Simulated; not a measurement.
These are the eigenvalues of the occupied orbitals of an atom or ion with whole-number occupations (eV). All-electron calculation, Dirac Kohn-Sham, LB94 model potential, spin-unpolarised, spherical densities, finite nucleus; Fermi nuclear charge, rms radius of each element as measured or else 0.836 A^(1/3) + 0.57 fm. Program: a radial shooting solver on a logarithmic mesh with Libxc functionals.

1s1/2: -125742.0
2s1/2: -24030.68
2p1/2: -23254.97
2p3/2: -18728.69
3s1/2: -6352.371
3p1/2: -5988.136
3p3/2: -4937.173
3d3/2: -4349.957
3d5/2: -4140.424
4s1/2: -1860.268
4p1/2: -1692.903
4p3/2: -1415.312
4d3/2: -1145.598
4d5/2: -1094.891
4f5/2: -740.8237
4f7/2: -727.0889
5s1/2: -632.6571
5p1/2: -564.8542
5p3/2: -492.6290
5d3/2: -390.5046
5d5/2: -379.0590
6s1/2: -294.7171

Which element is it, and in what charge state? The configuration may be excited. Open shells, if any, fill j = l - 1/2 first.

Answer. Z = 95, americium, charge +15: Am15+ in [Hg]. The list shows which subshells hold electrons but not how many an open one holds; the 1s level, -4620.9 hartree, gives Z - s = 96.1 by -(Z - s)^2/2, which with screening and relativity narrows Z to a few neighbours, and the depths of the outer levels then fix element, charge and occupations together.

Cost: the run behind this took 0.12 s of wall time on one thread (processor not recorded).
